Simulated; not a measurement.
C₂H₃BClGaO, SMILES `OC1=[C]([GaH2])B1Cl`. Total charge 0; spin multiplicity 1. The structure was optimised at the PBE0-D4/def2-TZVP level. It is one conformer, not always the lowest.

```xyz
9

O    -0.885    1.961    1.046
C    -0.933    0.760    0.498
C    -0.094   -0.157   -0.058
Ga    1.653   -0.764   -0.612
B    -1.550   -0.460    0.030
Cl   -2.856   -1.552   -0.271
H     0.027    2.279    1.051
H     2.126   -0.465   -2.073
H     2.512   -1.603    0.390
```

Task: What is the dipole moment at B3LYP/def2-TZVPP? (An estimate is asked.)

Result: The calculation gave: 2.75 D, with components (2.48, 1.17, 0.16) D in this frame, pointing from negative to positive charge.

Task: And with PBE, r2SCAN, ωB97M-V? (An estimate is asked.)

Result: The calculation gave: PBE 2.65 D, r2SCAN 2.73 D, ωB97M-V 2.83 D.

Task: Give the Mulliken charges with B3LYP, PBE, ωB97M-V in def2-TZVPP. (Estimate.)

Result: Computed: 
| atom | B3LYP | PBE | ωB97M-V |
| --- | --- | --- | --- |
| O1 | -0.26 | -0.22 | -0.25 |
| C2 | 0.19 | 0.15 | 0.16 |
| C3 | -0.05 | -0.01 | -0.09 |
| Ga4 | 0.20 | 0.14 | 0.21 |
| B5 | -0.04 | -0.08 | -0.06 |
| Cl6 | -0.14 | -0.12 | -0.11 |
| H7 | 0.19 | 0.19 | 0.19 |
| H8 | -0.05 | -0.03 | -0.02 |
| H9 | -0.05 | -0.03 | -0.02 |

B3LYP here is the variant with VWN-RPA as its local correlation; programs differ in this.

Wall-clock times of runs on this molecule (9 atoms): PBE0-D4/def2-TZVPP single point, 5.5 s on 2 threads; PBE0-D4/def2-TZVP vibrational analysis, 94 s on one NVIDIA H100 GPU, with 2 threads. The processor was AMD EPYC 7R13. The hosts and some GPUs were shared with other jobs. The program was a development build.
